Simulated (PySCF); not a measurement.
# NMR parameters of (Me2Al-mu-NCS)2

(Me2Al-mu-NCS)2, C6H12Al2N2S2.

Geometry (Å), atoms numbered from 1 in this order:
```xyz
24

Al    0.127    1.238   -0.783
C    -0.590    1.218   -2.596
C     1.000    2.737    0.109
N    -1.189    0.414    0.465
C    -2.250    0.811    0.905
S    -3.616    1.322    1.468
Al   -0.141   -1.252    0.778
C     0.580   -1.227    2.589
C    -1.026   -2.740   -0.121
N     1.177   -0.424   -0.469
C     2.253   -0.802   -0.890
S     3.636   -1.288   -1.431
H    -1.379    1.979   -2.721
H     0.191    1.441   -3.342
H    -1.030    0.242   -2.859
H     1.900    3.064   -0.438
H     0.329    3.610    0.177
H     1.311    2.480    1.135
H     1.376   -1.980    2.718
H     1.012   -0.245    2.844
H    -0.199   -1.449    3.338
H    -1.929   -3.062    0.424
H    -1.336   -2.471   -1.144
H    -0.364   -3.618   -0.196
```

GIAO calculations in PySCF on the PBE0-D3(BJ)/def2-SVP structure: isolated species, non-relativistic, equivalent atoms averaged; basis pcSseg-1 (pcSseg-2 on Al).

(1) Give the isotropic shieldings (ppm) with B3LYP, PBE, PBE0.

(2) And the chemical shifts, against references computed in the same way?

(3) Which part of the shielding of S6/S12 depends on the functional?

Answers

(1) 
| atoms | environment | B3LYP | PBE | PBE0 |
| --- | --- | --- | --- | --- |
| S6/S12 | sulfur bonded to C | 664 | 663 | 674 |
| Al1/Al7 | aluminium bonded to 2 C, 2 N | 390.9 | 384.4 | 398.5 |
| N4/N10 | nitrogen bonded to C, 2 Al | 121.3 | 120.8 | 125.1 |
| C5/C11 | carbon bonded to N, S | 5.1 | 15.8 | 10.6 |
| C2/C3/C8/C9 | carbon bonded to Al, 3 H | 190.0 | 190.2 | 194.7 |
| H13/H14/H15/H16/H17/H18/H19/H20/H21/H22/H23/H24 | hydrogen on a carbon bonded to Al | 31.77 | 31.53 | 31.63 |
| HOMO–LUMO gap (eV) | – | 5.37 | 3.77 | 5.78 |

(2) 
```csv
atoms,"nucleus, reference",B3LYP,PBE,PBE0
S6/S12,"$^{33}$S, CS2",-178,-172,-178
Al1/Al7,"$^{27}$Al, [Al(H2O)6]3+",180.3,176.5,177.7
N4/N10,"$^{15}$N, NH3",142.2,144.3,140.6
C5/C11,"$^{13}$C, TMS",174.1,164.2,173.8
C2/C3/C8/C9,"$^{13}$C, TMS",-10.8,-10.2,-10.3
H13/H14/H15/H16/H17/H18/H19/H20/H21/H22/H23/H24,"$^{1}$H, TMS",-0.39,-0.34,-0.36
```

(3) Diamagnetic: B3LYP 1058, PBE 1058, PBE0 1058 ppm; paramagnetic: B3LYP -395, PBE -396, PBE0 -384 ppm. The diamagnetic part, set mainly by inner electrons, hardly moves; the paramagnetic part goes with low-lying magnetically allowed excitations and carries the spread.

Experimental scales use liquid or dissolved standards, which lie at an offset from isolated NH3 (liquid NH3: subtract about 20 ppm).

Wall-clock times with 24 atoms in the input: B3LYP/pcSseg-1 Al:pcSseg-2 NMR shielding, 43 s; PBE/pcSseg-1 Al:pcSseg-2 NMR shielding, 54 s; PBE0/pcSseg-1 Al:pcSseg-2 NMR shielding, 61 s. They ran on 2 threads of Intel Xeon 6975P-C. The times give a sense of scale, and aren't a controlled comparison. The hosts were shared with other jobs, which can slow a run.
